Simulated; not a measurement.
`CO[SiH2]CCl` at its PBE0-D4/def2-TZVP geometry, where that method's forces vanish. Charge 0, multiplicity 1.

```
atom   x (Å)   y (Å)   z (Å)
  C1   0.703   1.247  -1.316
  O2   1.035   0.000  -0.745
 Si3   0.580  -0.519   0.735
  C4  -1.196  -1.138   0.766
 Cl5  -2.319   0.210   0.417
  H6   1.464   1.496  -2.057
  H7  -0.272   1.202  -1.808
  H8   0.674   2.041  -0.561
  H9   1.466  -1.662   1.072
 H10   0.698   0.576   1.735
 H11  -1.462  -1.542   1.745
 H12  -1.371  -1.911   0.017
```

(1) For each bond, give half the difference of the two atoms' forces along it (eV/Å; positive pushes the atoms apart) under PBE-D4, r2SCAN-D4, B3LYP-D4, ωB97M-V in def2-TZVPP. (Estimate.)

Results:

(1) The program gave:
| bond | length (Å) | PBE-D4 | r2SCAN-D4 | B3LYP-D4 | ωB97M-V |
| --- | --- | --- | --- | --- | --- |
| C1–O2 | 1.411 | 0.22 | 0.32 | 0.30 | 0.28 |
| C1–H6 | 1.092 | 0.09 | -0.07 | -0.11 | -0.11 |
| C1–H7 | 1.093 | 0.08 | -0.07 | -0.10 | -0.11 |
| C1–H8 | 1.096 | 0.08 | -0.06 | -0.08 | -0.10 |
| O2–Si3 | 1.634 | 0.28 | -0.05 | 0.04 | 0.06 |
| Si3–C4 | 1.880 | -0.10 | -0.04 | 0.03 | 0.01 |
| Si3–H9 | 1.484 | 0.03 | -0.02 | -0.15 | -0.16 |
| Si3–H10 | 1.488 | 0.02 | -0.03 | -0.09 | -0.12 |
| C4–Cl5 | 1.789 | 0.24 | 0.28 | 0.42 | 0.18 |
| C4–H11 | 1.092 | 0.10 | -0.05 | -0.12 | -0.09 |
| C4–H12 | 1.091 | 0.11 | -0.04 | -0.12 | -0.10 |

B3LYP here is the variant with VWN-RPA as its local correlation; programs differ in this.

Wall times of runs on this molecule (12 atoms): PBE-D4/def2-TZVPP single point, 2.6 s; PBE0-D4/def2-TZVPP single point, 3.3 s; r2SCAN-D4/def2-TZVPP single point, 5.5 s; B97M-V/def2-TZVPP single point, 11 s; PBE0-D4/def2-TZVP relaxation, 41 s; PBE0-D4/def2-TZVP vibrational analysis, 2.7 min. They ran on 4 threads of Arm Neoverse V2. The hosts were shared with other jobs. The program was a development build.
